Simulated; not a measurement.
A geometry optimisation was started from the structure below. C2H7AlO (intended: SMILES C[O][AlH][CH3]), torsions set: C1-O2-Al3-C4 = 180 deg, H5-C1-O2-Al3 = 120 deg, O2-Al3-C4-H9 = -60 deg; pre-relaxed with PBE0/def2-TZVP. The geometry shown is the pre-relaxed one.

```xyz
11

C      0.1478     0.1858     2.2146
O      0.3956     0.1756     0.8406
Al    -0.5419    -0.1986    -0.5165
C      0.3063    -0.0494    -2.2577
H      0.8361    -0.4942     2.7284
H     -0.8774    -0.1204     2.4614
H      0.3070     1.1907     2.6208
H     -2.0463    -0.6438    -0.2616
H      0.6665     0.9692    -2.4319
H     -0.3735    -0.3096    -3.0727
H      1.1796    -0.7055    -2.3253
```
Charge 0, spin multiplicity 1.

Method: frozen-core MP2/def2-TZVP, restricted.

After 7 energy evaluations the energy has fallen by 0.12 kcal/mol and the intended bonds are there. The end point (Cs): first-order saddle, 53i cm⁻¹. The set torsions now read 180, 121, -59°. The lowest imaginary mode moves mainly H11, H9, H10. The symmetry of the start probably held the run here.
Followed downhill from there, the structure relaxes by a further 0.13 kcal/mol and now the bonds are those of the previous point (now against before: another conformation, H–C–Al–O torsions 0/121° against 59/180°). The end point (Cs): minimum. The set torsions now read 180, 121, -121°.

Final geometry:
Distances (Å): C1–O2 1.411, C1–H5 1.092, C1–H6 1.095, C1–H7 1.092, O2–Al3 1.701, Al3–C4 1.947, Al3–H8 1.582, C4–H9 1.094, C4–H10 1.094, C4–H11 1.091; angles (°): O2–C1–H5 109.8, O2–C1–H6 112.3, O2–C1–H7 109.8, H5–C1–H6 108.3, H5–C1–H7 108.2, H6–C1–H7 108.3, C1–O2–Al3 131.8, O2–Al3–C4 118.2, O2–Al3–H8 117.6, C4–Al3–H8 124.2, Al3–C4–H9 111.1, Al3–C4–H10 111.1, Al3–C4–H11 112.2, H9–C4–H10 106.4, H9–C4–H11 107.9, H10–C4–H11 108.0.

Bonds are judged by distance (1.2 times the sum of covalent radii, 1.32 for bridging hydrogen, 1.5 where pieces are held stiffly; atoms across a flat four-ring of two O, N, S or halogen bridges, and doubly bridged s-block atoms, are not joined).
